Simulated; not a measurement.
All-electron atom: the neptunium ion Np10+ in [Hg] 5f0.5 6p2.5 (fractional occupations, a model configuration). Method: Dirac Kohn-Sham, LDA (Slater exchange, Perdew-Wang correlation), spin-unpolarised, spherical densities, finite nucleus; open shells fill j = l - 1/2 first; Fermi nuclear charge, rms radius 5.7436 fm; computed with a radial shooting solver on a logarithmic mesh with Libxc functionals.

Spin-orbit splittings of the eigenvalues, e(l+1/2) - e(l-1/2), with zeta = 2 splitting/(2l+1) and mean radii in bohr:

shell	occ.	splitting (eV)	zeta (eV)	<r> j=l-1/2	<r> j=l+1/2
2p	6	4034	2690	0.04496	0.05532
3p	6	932.0	621.4	0.1360	0.1546
3d	10	188.2	75.27	0.1332	0.1387
4p	6	244.9	163.2	0.3126	0.3494
4d	10	44.95	17.98	0.3455	0.3565
4f	14	11.85	3.385	0.3442	0.3496
5p	6	60.23	40.15	0.6739	0.7497
5d	10	9.304	3.722	0.8255	0.8500
5f	0.5	1.529	0.4370	1.078	1.092
6p	2.5	15.09	10.06	1.394	1.525
6d	0	2.322	0.9287	1.755	1.792

Timing: the calculation behind this took 0.2 s of wall time on one thread (processor not recorded).
